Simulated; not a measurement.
The numbers below are computed, except where a source is named.
Valence configurations of Fl (all share [Rn]). Code: a radial shooting solver on a logarithmic mesh with Libxc functionals. Model: Dirac Kohn-Sham, LDA (Slater exchange, Perdew-Wang correlation), spin-unpolarised, spherical densities, finite nucleus; open shells fill j = l - 1/2 first; Fermi nuclear charge, rms radius 6.1 fm (estimated from 0.836 A^(1/3) + 0.57 fm). Order these by energy: 5f14 6d10 7s1.5 7p2.5; 5f14 6d10 7s1 7p3; 5f14 6d9 7s2 7p3; 5f13 6d10 7s1 7p4; 5f12 6d10 7s2 7p4; 5f14 6d10 7p4; 5f13 6d9 7s2 7p4; 5f14 6d10 7s2 7p2; 5f13 6d7 7s2 7p6; 5f13 6d10 7s2 7p3.

Answer. From the lowest, in eV above it: 5f14 6d10 7s2 7p2 0.000; 5f14 6d10 7s1.5 7p2.5 6.054; 5f14 6d10 7s1 7p3 12.370; 5f14 6d9 7s2 7p3 12.699; 5f14 6d10 7p4 25.739; 5f13 6d10 7s2 7p3 94.894; 5f13 6d10 7s1 7p4 109.08; 5f13 6d9 7s2 7p4 111.36; 5f13 6d7 7s2 7p6 151.95; 5f12 6d10 7s2 7p4 200.67. A standard periodic table (an extrapolation for this element) lists [Rn] 5f14 6d10 7s2 7p2 as the ground configuration; this level of theory agrees among the configurations tried. The energies are those of spherical spin-averaged densities, not of single terms.

Cost: 10 timed runs behind this took 0.23 to 0.26 s of wall time each (median 0.24 s), on one thread (processor not recorded).
